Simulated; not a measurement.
Consider the redistribution: `O[SiH2][SiH](O)[SiH3]` + `B[N](C)[GeH3]` → `C[N]([GeH3])[SiH2]O` + `B[SiH](O)[SiH3]`.

Isolated molecules relaxed with PBE0-D4/def2-TZVP; ΔE leaves out vibrations. CBS: MP2 limit from def2 TZ/QZ plus the TZ coupled-cluster correction, frozen cores. DFT in def2-TZVPP. B3LYP here is the variant with VWN-RPA as its local correlation; programs differ in this. For Ge outer-core shells are correlated without core-valence functions, which leaves a few kJ/mol of doubt a bond. Scalar relativity is left out up to krypton. Each species was taken in one conformer, which may not be the lowest.

CCSD(T)/CBS gives +21.5 kcal/mol.

(1) Another level gave +21.5 kcal/mol. Which?
A. PBE-D4/def2-TZVPP
B. B3LYP/def2-TZVPP
C. HF/def2-TZVPP
D. MP2/def2-TZVPP

Largest T1 diagnostic among the species: 0.014.

## Answers

(1) D. MP2/def2-TZVPP 21.5, B3LYP 22.9, PBE-D4 24.5, HF/def2-TZVPP 18.7 kcal/mol.

In def2-TZVPP, CCSD(T) changes the Hartree–Fock value by +3.0 kcal/mol (the triples alone add +0.6 kcal/mol) and MP2 changes it by +2.8 kcal/mol. From PBE to PBE0 (25 % exact exchange), in def2-TZVPP and without D4, ΔE moves by −1.1 kcal/mol.

CCSD(T)/CBS has its own doubt, a few kJ/mol and more with outer-core shells, so smaller differences from it don't rank the levels.

Wall-clock times of runs on species here: CCSD(T)/def2-TZVPP single point (4 runs), 3.3 s to 8.5 min each. They ran on 2 to 4 threads of various AMD EPYC and Arm Neoverse processors, plus one NVIDIA H100 GPU for 2 of the runs. Shared hosts and GPUs; development build.
